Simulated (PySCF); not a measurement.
**Computed data sheet: NbCpOBr2 (`[O]=[Nb+]1234([Br])([Br])<-[cH]5[cH]->1[cH]->2[cH-]->3[cH]->45`)**

Compound: NbCpOBr2, C5H5Br2NbO (singlet state).
Geometry (PBE0-D3(BJ)/def2-SVP, Å), atoms numbered from 1 in this order:
```
atom  x, y, z in Å
Nb1    0.2344    0.0013   -1.3131
C2    -1.2463   -0.1046    0.7642
C3    -0.5154    1.1016    0.7915
C4     0.8707    0.7807    0.8617
C5     0.9902   -0.6286    0.8733
C6    -0.3195   -1.1748    0.7911
H7    -2.3265   -0.1983    0.6587
H8    -0.9330    2.1058    0.7452
H9     1.6956    1.4923    0.8807
H10    1.9218   -1.1921    0.8985
H11   -0.5669   -2.2344    0.7535
O12    1.8268    0.0030   -1.8816
Br13  -0.8237    1.9503   -2.3908
Br14  -0.8276   -1.9460   -2.3897
```

PBE0-D3(BJ)/def2-SVP geometry optimisation, gas phase, def2 core potentials past Kr (PySCF):

```
Rotational constants A, B, C : 0.742, 0.617, 0.431 GHz
```

**CAM-B3LYP/def2-SVPD ground state, ΔSCF and vertical TDDFT (core frozen in the response) (PySCF)**

```
Dipole moment                                          : 4.68 D
HOMO energy                                            : -9.00 eV
LUMO energy                                            : -2.01 eV
HOMO–LUMO gap                                          : 6.99 eV
Lowest singlet excitation                              : 3.64 eV (341 nm, f = 0.016)
Strongest line among the 10 lowest singlet transitions : S3 at 4.22 eV (294 nm, f = 0.033)
Lowest triplet excitation (Tamm–Dancoff)               : 3.38 eV
Static isotropic polarisability                        : 135.6 au
Vertical ionisation energy                             : 9.57 eV
Vertical electron affinity                             : 1.79 eV
```

KT2/pcSseg-1 (def2-TZVP on Nb) ground state and GIAO shieldings (PySCF):

```
13C chemical shifts (computed TMS as zero) by class : 109.3 (C2/C3/C4/C5/C6) ppm
1H chemical shifts (computed TMS as zero) by class  : 6.35 (H7/H8/H9/H10/H11) ppm
```

Monoisotopic mass from the formula: 331.7771 u.

The largest Löwdin shares of the HOMO are 0.20 on C2, 0.16 on Br13, 0.14 on O12 and 0.14 on C5. The largest Löwdin shares of the LUMO are 0.64 on Nb1, 0.12 on Br14 and 0.12 on Br13. In atomic units the dipole is 1.84 e·bohr (1 au = 2.5417 D). −ε(LUMO) is 2.01 eV against a ΔSCF electron affinity of 1.79 eV.

Atoms past krypton carry effective core potentials; spin–orbit coupling is left out. Atoms bound to Nb lack the heavy atom's spin–orbit term in their shielding, so their NMR values are less reliable. NMR classes are plain means over equivalent atoms (diastereotopic ones count apart unless rotation or inversion swaps them), as if these changed places fast; in this geometry the members of some classes differ.

Wall times with 14 atoms in the input: KT2/pcSseg-1 Nb:def2-TZVP NMR shielding, 2.3 min; PBE0-D3(BJ)/def2-SVP geometry optimisation, 7.4 min; TDDFT CAM-B3LYP/def2-SVPD, 14 min. They ran on one thread of Arm Neoverse V1. Each time covers all that its run computed. The hosts were shared with other jobs.
